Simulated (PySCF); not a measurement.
Excitations are Tamm–Dancoff values on a coarser integration grid. The basis has no diffuse functions, so Rydberg states are missing or too high.

# H6Al2O2 (charge 0, multiplicity 1)

These are PBE-D3(BJ)/def2-TZVP // CAM-B3LYP-D3(BJ)/def2-SVP in PySCF values and carry that method's errors. The molecule is the hydroxo-bridged dimer [OH+]1[AlH2-][OH+][AlH2-]1, with a four-membered Al2O2 ring; Al2–Al4 is a contact across the ring, not a bond.

The HOMO is -6.48 eV, the dipole moment is 0.00 D and the LUMO comes out as -1.36 eV. The HOMO–LUMO gap is 5.12 eV and the S1 excitation (TDA) comes out as 5.18 eV. The S1 oscillator strength is 0.000, the T1 excitation (TDA) is 4.97 eV and the S1–T1 gap (TDA) is 0.21 eV. The vertical ionisation energy (Delta-SCF) is 9.12 eV. The total energy is -638.7079 Ha. The cost is roughly 100 core-seconds.

Distances (Å): O1–Al2 1.867, O1–Al4 1.867, O1–H5 0.963, Al2–O3 1.867, Al2–Al4 2.855, Al2–H6 1.582, Al2–H7 1.582, O3–Al4 1.867, O3–H8 0.963, Al4–H9 1.582, Al4–H10 1.582. Bond angles (°): Al2–O1–Al4 99.8, Al2–O1–H5 125.5, Al4–O1–H5 125.5, O1–Al2–O3 80.3, O1–Al2–Al4 40.1, O1–Al2–H6 109.4, O1–Al2–H7 114.1, O3–Al2–Al4 40.1, O3–Al2–H6 114.0, O3–Al2–H7 109.5, Al4–Al2–H6 118.9, Al4–Al2–H7 119.1, H6–Al2–H7 122.1, Al2–O3–Al4 99.8, Al2–O3–H8 125.6, Al4–O3–H8 125.7, O1–Al4–Al2 40.1, O1–Al4–O3 80.2, O1–Al4–H9 109.4, O1–Al4–H10 114.1, Al2–Al4–O3 40.1, Al2–Al4–H9 118.9, Al2–Al4–H10 119.0, O3–Al4–H9 114.0, O3–Al4–H10 109.4, H9–Al4–H10 122.1.
Charge 0, spin multiplicity 1.
